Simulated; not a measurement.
The numbers below are computed, except where a source is named.
Question: The mean radii <r> (bohr) of the occupied orbitals of an atom or ion are listed with their occupations. Code: a radial shooting solver on a logarithmic mesh with Libxc functionals. Model: Dirac Kohn-Sham, PBEsol, spin-unpolarised, spherical densities, finite nucleus; Fermi nuclear charge, rms radius of each element as measured or else 0.836 A^(1/3) + 0.57 fm.

| orbital | occ. | <r> |
|---|---|---|
| 1s1/2 | 2 | 0.01481 |
| 2s1/2 | 2 | 0.06125 |
| 2p1/2 | 2 | 0.04990 |
| 2p3/2 | 4 | 0.05933 |
| 3s1/2 | 2 | 0.1543 |
| 3p1/2 | 2 | 0.1447 |
| 3p3/2 | 4 | 0.1599 |
| 3d3/2 | 4 | 0.1372 |
| 3d5/2 | 2 | 0.1418 |
| 4p1/2 | 1 | 0.2922 |

Name the element and its charge. Open shells, if any, fill j = l - 1/2 first.

Answer: Z = 87, francium, charge +62: Fr62+ in [Ar] 3d6 4p1. The 1s radius gives Z: for a bare nucleus <r> = (2 gamma + 1)/(2Z) with gamma = sqrt(1 - (Z/c)^2), 0.01463 bohr for Z = 87, and screening makes it slightly larger (0.01481 here). The occupations add up to 25, and the charge is Z minus that.

Cost: the run behind this needed 0.06 s of wall time on one thread (processor not recorded).
